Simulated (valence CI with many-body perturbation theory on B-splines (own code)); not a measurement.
**E1 line list for Lv³³⁺**

Computed by valence CI with perturbative core correlation (CI+MBPT): five valence electrons over a frozen Dirac-Fock core [Xe] 4f14 5d10, radial functions for each j: 7 s, 7 p, 7 d, 7 f, 4 g, 2 h, with the one-electron correlation potential Σ1, the two-electron term Σ2, the three-electron term Σ3, Breit, model QED; selected CI, second order for the rest (own B-spline code, finite nucleus).

No measured spectrum was set against this ion. As an estimate, large intervals hold to a few tenths of a per cent, small ones and those within an open d or f shell to about a per cent. Among the levels kept, up to 1000 cm⁻¹ of a level comes from second order outside the variational space, and about a tenth of that is noise between levels of different J, which matters for small intervals. The start configuration was taken from a lighter ion of the sequence.

Lines 151 to 200 of 546 in falling wavelength, among levels below 39.571 eV, chosen from the strongest by gf and those to the six lowest levels. Wavelengths and rates use the calculated energies. Electric multipoles are in the length gauge, E1 and E2 with the static RPA response of the core. Weak lines are less certain than strong ones. Lines between different terms over intervals too small for the method are left out, as are lines whose strength nearly cancels. Where a level lies close to another of its J and parity, the split of strength between their lines is uncertain. The highest levels of a list are the least certain.

Levels are named by their leading jj configuration (3d3/2^4 stands for four electrons in 3d with j = 3/2), which in mixed levels can hold well under half, so a name can repeat and another be missing. Letters in brackets count levels of one name in rising energy.

```tsv
λ vac (Å)	Upper	Lower	A (s⁻¹)	S (a.u.)
1060	(5f5/2^2 5f7/2^2 6s) J=11/2 [b]	(5f5/2^3 5f7/2^2) J=9/2 [c]	7.36e+03	5.19e-05
1059	(5f5/2^2 5f7/2^3) J=13/2 [c]	(5f5/2^3 5f7/2 6s) J=15/2 [a]	1.18e+04	9.71e-05
1056	(5f5/2^3 5f7/2 6s) J=11/2 [b]	(5f5/2^4 5f7/2) J=13/2	1.33e+04	9.28e-05
1050	(5f5/2^2 5f7/2^2 6s) J=3/2 [b]	(5f5/2^3 5f7/2^2) J=5/2 [c]	2.72e+04	6.22e-05
1050	(5f5/2^2 5f7/2^2 6s) J=13/2 [e]	(5f5/2^3 5f7/2^2) J=13/2 [d]	1.22e+04	9.80e-05
1048	(5f5/2^2 5f7/2^2 6s) J=7/2 [b]	(5f5/2^3 5f7/2^2) J=9/2 [d]	2.69e+04	1.22e-04
1048	(5f5/2^3 5f7/2 6s) J=9/2 [d]	(5f5/2^4 5f7/2) J=11/2 [b]	1.33e+04	7.59e-05
1048	(5f5/2^2 5f7/2^2 6s) J=15/2 [b]	(5f5/2^3 5f7/2^2) J=17/2 [b]	1.57e+04	1.43e-04
1046	(5f5/2^2 5f7/2^3) J=17/2 [c]	(5f5/2^3 5f7/2 6s) J=17/2	9.09e+03	9.25e-05
1044	(5f5/2^2 5f7/2^2 6s) J=5/2 [c]	(5f5/2^3 5f7/2^2) J=5/2 [c]	2.96e+04	9.98e-05
1044	(5f5/2^2 5f7/2^2 6s) J=5/2 [e]	(5f5/2^3 5f7/2^2) J=5/2 [e]	1.67e+04	5.63e-05
1044	(5f5/2^3 5f7/2^2) J=7/2 [c]	(5f5/2^4 6s) J=9/2	1.15e+04	5.16e-05
1043	(5f5/2^2 5f7/2^2 6s) J=13/2 [b]	(5f5/2^3 5f7/2^2) J=15/2 [b]	1.30e+04	1.02e-04
1039	(5f5/2^2 5f7/2^2 6s) J=5/2 [e]	(5f5/2^3 5f7/2^2) J=7/2 [e]	6.62e+04	2.20e-04
1038	(5f5/2^2 5f7/2^2 6s) J=15/2 [c]	(5f5/2^3 5f7/2^2) J=15/2 [c]	2.67e+04	2.36e-04
1033	(5f5/2^2 5f7/2^2 6s) J=7/2 [e]	(5f5/2^3 5f7/2^2) J=5/2 [e]	1.43e+04	6.24e-05
1030	(5f5/2^2 5f7/2^2 6s) J=7/2 [f]	(5f5/2^3 6s^2) J=9/2	1.69e+04	7.30e-05
1029	(5f5/2^3 5f7/2 6s) J=9/2 [f]	(5f5/2^4 5f7/2) J=7/2 [c]	9.24e+03	4.97e-05
1028	(5f5/2^2 5f7/2^2 6s) J=9/2 [f]	(5f5/2^3 5f7/2^2) J=7/2 [e]	1.24e+04	6.63e-05
1028	(5f5/2^2 5f7/2^2 6s) J=7/2 [e]	(5f5/2^3 5f7/2^2) J=7/2 [e]	3.71e+04	1.59e-04
1028	(5f5/2^2 5f7/2^2 6s) J=15/2 [a]	(5f5/2^3 5f7/2^2) J=13/2 [a]	5.46e+03	4.68e-05
1027	(5f5/2^2 5f7/2^3) J=11/2 [g]	(5f5/2^3 5f7/2 6s) J=11/2 [c]	6.77e+03	4.34e-05
1026	(5f5/2^2 5f7/2^2 6s) J=11/2 [e]	(5f5/2^3 5f7/2^2) J=13/2 [d]	1.47e+05	9.40e-04
1023	(5f5/2^2 5f7/2^2 6s) J=9/2 [e]	(5f5/2^3 5f7/2^2) J=11/2 [d]	2.85e+04	1.51e-04
1022	(5f5/2^2 5f7/2^2 6s) J=9/2 [f]	(5f5/2^3 5f7/2^2) J=11/2 [e]	9.15e+03	4.81e-05
1020	(5f5/2^2 5f7/2^2 6s) J=13/2 [e]	(5f5/2^3 5f7/2^2) J=11/2 [e]	6.33e+03	4.64e-05
1020	(5f5/2^3 5f7/2 6s) J=11/2 [b]	(5f5/2^4 5f7/2) J=11/2 [a]	4.44e+04	2.79e-04
1019	(5f5/2^2 5f7/2^2 6s) J=11/2 [a]	(5f5/2^3 5f7/2^2) J=11/2 [a]	6.31e+03	3.95e-05
1018	(5f5/2^3 5f7/2 6s) J=11/2 [c]	(5f5/2^4 5f7/2) J=9/2 [b]	4.70e+04	2.93e-04
1017	(5f5/2^2 5f7/2^2 6s) J=11/2 [f]	(5f5/2^3 6s^2) J=9/2	6.32e+03	3.93e-05
1016	(5f5/2^3 5f7/2 6s) J=3/2 [a]	(5f5/2^4 5f7/2) J=1/2	1.79e+04	3.71e-05
1010	(5f5/2^3 5f7/2 6s) J=3/2 [d]	(5f5/2^4 5f7/2) J=3/2 [b]	1.89e+04	3.83e-05
1010	(5f5/2^2 5f7/2^2 6s) J=19/2	(5f5/2^3 5f7/2^2) J=17/2 [b]	3.93e+03	3.99e-05
1009	(5f5/2^3 5f7/2 6s) J=9/2 [b]	(5f5/2^4 5f7/2) J=9/2 [a]	1.33e+04	6.75e-05
1006	(5f5/2^2 5f7/2^2 6s) J=11/2 [b]	(5f5/2^3 5f7/2^2) J=9/2 [b]	1.17e+04	7.04e-05
1005	(5f5/2^2 5f7/2^2 6s) J=5/2 [b]	(5f5/2^3 5f7/2^2) J=3/2 [b]	5.19e+04	1.56e-04
1000	(5f5/2^2 5f7/2^2 6s) J=11/2 [c]	(5f5/2^3 5f7/2^2) J=9/2 [d]	2.36e+04	1.40e-04
999.7	(5f5/2^2 5f7/2^2 6s) J=9/2 [d]	(5f5/2^3 5f7/2^2) J=7/2 [c]	8.97e+03	4.42e-05
999.2	(5f5/2^2 5f7/2^3) J=7/2 [d]	(5f5/2^3 5f7/2 6s) J=7/2 [a]	1.13e+04	4.44e-05
996.9	(5f5/2^2 5f7/2^2 6s) J=3/2 [d]	(5f5/2^3 5f7/2^2) J=5/2 [d]	1.26e+05	2.46e-04
996.6	(5f5/2^2 5f7/2^2 6s) J=11/2 [e]	(5f5/2^3 5f7/2^2) J=11/2 [e]	3.33e+04	1.95e-04
994.5	(5f5/2^3 5f7/2 6s) J=9/2 [a]	(5f5/2^4 5f7/2) J=7/2 [a]	5.29e+03	2.57e-05
992.4	(5f5/2^3 5f7/2^2) J=3/2 [d]	(5f5/2^4 6s) J=5/2	6.24e+04	1.20e-04
990.5	(5f5/2^2 5f7/2^2 6s) J=5/2 [e]	(5f5/2^3 5f7/2^2) J=7/2 [d]	1.91e+04	5.50e-05
988.9	(5f5/2^2 5f7/2^2 6s) J=11/2 [f]	(5f5/2^3 5f7/2^2) J=13/2 [d]	8.53e+03	4.89e-05
984.2	(5f5/2^2 5f7/2^2 6s) J=7/2 [f]	(5f5/2^3 5f7/2^2) J=5/2 [e]	1.16e+04	4.35e-05
983.5	(5f5/2^2 5f7/2^2 6s) J=9/2 [b]	(5f5/2^3 5f7/2^2) J=9/2 [b]	1.93e+04	9.07e-05
983.0	(5f5/2^2 5f7/2^2 6s) J=3/2 [c]	(5f5/2^3 5f7/2^2) J=5/2 [c]	5.90e+04	1.11e-04
982.3	(5f5/2^2 5f7/2^3) J=11/2 [e]	(5f5/2^3 5f7/2 6s) J=9/2 [b]	7.66e+03	4.30e-05
981.0	(5f5/2^3 5f7/2 6s) J=15/2 [a]	(5f5/2^4 5f7/2) J=15/2	1.57e+04	1.17e-04
```

Cost: the run behind this took 40 min (wall time) on one thread of Arm Neoverse N1. The host was shared, so the time is rough.
